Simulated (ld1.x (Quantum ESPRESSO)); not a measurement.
**Transferability test, PAW potential for Rh**

- Element: Rh (Z = 45)
- Generator: ld1.x (Quantum ESPRESSO) 7.5
- Type: PAW
- Functional: PBE
- Relativity: scalar-relativistic
- Frozen core: [Ar] 3d10
- Valence charge: 17
- Reference configuration: 4s2 4p6 4d6 5s0 5p0 (charge +3)
- Partial waves: 4s (bound): rcut 1.30, rcutus 1.70 bohr; 5s (bound, empty): rcut 1.30, rcutus 1.70 bohr; 4p (bound): rcut 1.60, rcutus 1.70 bohr; 5p (bound, empty): rcut 1.60, rcutus 1.70 bohr; 4d (bound): rcut 1.30, rcutus 1.55 bohr; 4d channel at -2.5 Ry: rcut 1.30, rcutus 1.55 bohr
- Local potential: all-electron potential smoothed inside 1.65 bohr (lloc = -1)
- Core correction: Bessel-smoothed model core inside 1.05 bohr
- Augmentation charge: GAUSS, radius 1.10 bohr

Energies are relative to the spin-unpolarised reference configuration 4s2 4p6 4d6 5s0 5p0; without spin polarisation the order of configurations can differ from experiment. The frozen-core shift is the all-electron ΔE with the core orbitals held at their reference shape minus the fully relaxed ΔE.

Its overlap operator is not positive definite in a basis up to 400 Ry (lowest eigenvalue p -4.56), so the file is unfit for use: the generalised eigenproblem breaks down once the basis is large enough, and its test numbers describe a broken file.

```csv
valence configuration,charge,ΔE all-electron (eV),error AE − PS (meV),frozen-core shift (meV)
4s2 4p6 4d8 5s1 5p0,0,-59.476,-12,+2.2
4s2 4p6 4d8 5s0 5p0,+1,-52.016,-18,+4.3
4s2 4p6 4d7 5s0 5p0,+2,-32.505,-5.8,+2.1
4s2 4p6 4d8 5s0.5 5p0,+0.5,-56.557,-15,+3.1
4s2 4p6 4d7 5s2 5p0,0,-56.997,+0.8,-1.9
4s2 4p6 4d9 5s0 5p0,0,-60.385,-24,+5.3
4s2 4p6 4d5 5s0 5p0,+4,46.946,-22,+0.8
```

Levels in the configuration 4s2 4p6 4d8 5s1 5p0:

```csv
level,all-electron (eV),pseudo (eV)
4s,-82.494,-82.458
4p,-50.421,-50.401
4d,-5.940,-5.932
5s,-4.300,-4.304
```

A variational frozen-core shift is positive and of second order in the change. This column holds negative values, so the frozen-core run of ld1.x carries numerical noise or an error of first order here, and the column gives no more than the rough size of the effect.

The ghost test of this file was not conclusive.

Run time: the run behind this took 2.8 s of wall time on one thread (processor not recorded).
